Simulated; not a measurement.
Values are calculated unless marked as measured or tabulated.
All-electron atom: Te+ in [Kr] 4d10 5s2 5p3.

Code: a radial shooting solver on a logarithmic mesh with Libxc functionals. Model: scalar-relativistic Kohn-Sham, BLYP, spin-polarised, spherical densities, finite nucleus; open shells are filled with parallel spins first (spin-orbit coupling, left out, can overturn this in heavy ions); Fermi nuclear charge, rms radius 4.7423 fm.

Energy parts (eV):
| part | energy |
|---|---|
| total | -184891.202 |
| kinetic | 193716.755 |
| electron-nucleus | -446788.095 |
| Hartree | 72968.434 |
| exchange-correlation | -4788.295 |

Orbitals (lengths in bohr, moments of r in powers of bohr; <r^-3> diverges for s and p1/2):
orbital  occ.  eigenvalue (eV)  <r^-3>      <r>
1s up       1        -31640.47       -  0.02781
1s down     1        -31640.38       -  0.02781
2s up       1        -4859.538       -   0.1199
2s down     1        -4859.498       -   0.1199
2p up       3        -4363.835    5397   0.1047
2p down     3        -4363.762    5397   0.1047
3s up       1        -973.7753       -   0.3222
3s down     1        -973.6964       -   0.3222
3p up       3        -812.6444    1021   0.3203
3p down     3        -812.5548    1021   0.3203
3d up       5        -568.8354   140.6   0.2968
3d down     5        -568.7500   140.6   0.2968
4s up       1        -172.9831       -   0.7645
4s down     1        -172.7926       -   0.7644
4p up       3        -123.0286   194.7   0.8212
4p down     3        -122.8326   194.7   0.8207
4d up       5         -50.3631   19.54   0.9738
4d down     5         -50.0435   19.67   0.9684
5s up       1         -23.9647       -    2.032
5s down     1         -22.2170       -    2.028
5p up       3         -14.1960   18.75    2.465
5p down     0         -12.4423   18.34    2.523

The highest occupied level is 5p up at -14.196 eV. The spin density at the nucleus is -1.827 e/bohr^3 (1s -0.368, 2s 0.107, 3s 0.077, 4s 0.270, 5s -1.913). Spin moment in Bohr magnetons: 3. The electron density at the nucleus is 2.351e+05 e/bohr^3 (large components only).

The calculation behind this took 0.22 s of wall time on one thread (processor not recorded).
